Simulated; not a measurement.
Reactions of ClH$_{6}$NSi$_{3}$ (`[SiH3]N([SiH3])[Si]Cl`).

Calculated with an electronic-structure code (gas phase, PBE0-D4/def2-TZVP geometries, no zero-point term in ΔE). CBS: MP2 limit from def2 TZ/QZ plus the TZ coupled-cluster correction, frozen cores. This one scheme is used for every species, atoms too. Functionals use def2-TZVPP. Open shells (•) are unrestricted, without spin–orbit coupling. Spin–orbit coupling would lower the free atoms: a little for Cl, Si. For Br outer-core shells are correlated without core-valence functions, so the limit isn't a true one: a few kJ/mol of doubt a bond, and 10 to 20 or more in all where bonds break to atoms. Scalar relativity is left out up to krypton. Each species was taken in one conformer, which may not be the lowest.

```
                                                                   reaction  ωB97X-V (kJ/mol)  revPBE-D4 (kJ/mol)  B97M-V (kJ/mol)
               `[SiH3]N([SiH3])[Si]Cl` + H₂S → `[SiH3]N([SiH3])[Si]S` + HCl                53                  42               51
                          `[SiH3]N([SiH3])[Si]Cl` → Cl• + 6 H• + N• + 3 Si•              3541                3439             3529
               `[SiH3]N([SiH3])[Si]Cl` + H–F → `F[Si]N([SiH3])[SiH3]` + HCl               -44                 -25              -45
              `[SiH3]N([SiH3])[Si]Cl` + HBr → `[SiH3]N([SiH3])[Si]Br` + HCl                 3                   0                6
             `[SiH3]N([SiH3])[Si]Cl` + CH₃OH → `CO[Si]Cl` + `[SiH3]N[SiH3]`               -42                 -30              -45
`[SiH3]N([SiH3])[Si]Cl` + `CC(C)(C)O` → `CC(C)(C)O[Si]Cl` + `[SiH3]N[SiH3]`               -37                 -28              -40
                `[SiH3]N([SiH3])[Si]Cl` + H₂ → `[SiH]N([SiH3])[SiH3]` + HCl               125                 136              125
               `[SiH3]N([SiH3])[Si]Cl` + NH₃ → `N[Si]N([SiH3])[SiH3]` + HCl                40                  45               43
                `[SiH3]N([SiH3])[Si]Cl` + H–F → `F[Si]Cl` + `[SiH3]N[SiH3]`               -64                 -44              -70
          `[SiH3]N([SiH3])[Si]Cl` + `CNC` → `CN(C)[Si]Cl` + `[SiH3]N[SiH3]`               -11                  -9              -13
```

Question: Give the CCSD(T)/CBS values in the same order. (Best estimate.)

Answer: the program gave: 49, 3516, -36, -2, -35, -31, 127, 42, -52, -10 kJ/mol.

Largest T1 diagnostic: 0.014, for `[SiH3]N([SiH3])[Si]S`.

Wall times of runs on species here (2 to 16 atoms): revPBE-D4/def2-TZVPP single point (20 runs), 0.1 to 5.5 s each on 2 to 4 threads, plus one NVIDIA H100 GPU for 2 of the runs; PBE-D4/def2-TZVPP single point (20 runs), 0.1 to 6 s each on 2 to 4 threads, plus one NVIDIA H100 GPU for 2 of the runs; CCSD(T)/def2-TZVPP single point (20 runs), 0.1 s to 17 min each on 2 to 4 threads, plus one NVIDIA H100 GPU for 4 of the runs; PBE0-D4/def2-TZVP vibrational analysis (19 runs), 0.15 s to 7.4 min each on 2 to 4 threads, plus one NVIDIA H100 GPU for 3 of the runs. They ran on various AMD EPYC and Arm Neoverse processors (where recorded). Some hosts and some GPUs were shared, and the program was a development build.
